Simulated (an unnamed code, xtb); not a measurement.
**C2H8ClNSi: 3 structures ranked**

3 gas-phase structures of C2H8ClNSi, from a drawn sample of its isomers (lower ones may exist). Each was relaxed with GFN2-xTB; where two conformers were screened, the lower at r2SCAN-D4/def2-SVP is listed:

A. `C[Si@@H](N)CCl`, a singlet
B. `C[Si](C)(N)Cl`, a singlet
C. `C[Si@@H](Cl)CN`, a singlet

Problem. Estimate their order in r2SCAN-D4/def2-SVP energy at these geometries, lowest first.

Solution. Calculated order at r2SCAN-D4/def2-SVP: B (0.0), C (33.0), A (44.3) kcal/mol.

Energies above the lowest of each column, in kcal/mol; the last columns are at B3LYP-D3(BJ)/def2-SVP geometries:

```tsv
structure	GFN2-xTB	HF/STO-3G	r2SCAN-D4/def2-SVP	B3LYP-D3(BJ)/def2-SVP	CCSD(T)/def2-SVP + ΔMP2/def2-TZVPP
B	0.0	0.0	0.0	0.0	0.0
C	19.9	24.4	33.0	33.5	37.3
A	29.8	43.3	44.3	45.1	45.8
```

Every level run on B puts it lowest or level with the lowest. Flexible structures stand in one conformer each, not always the lowest. The ΔMP2 step shifts differences by up to 4.2 kcal/mol, which makes them less sure. ΔMP2 is the change of the MP2 energy from the smaller to the larger basis.

Programs: unnamed code, xtb 6.7.1.

Wall times with 13 atoms in the input: unnamed code (15 runs), 1.5 s to 2.7 min each. They ran on 2 threads of Intel Xeon at 2.5 GHz (Skylake/Cascade Lake). Each time covers all that its run computed. The hosts were shared with other jobs. The unnamed code was a development build.
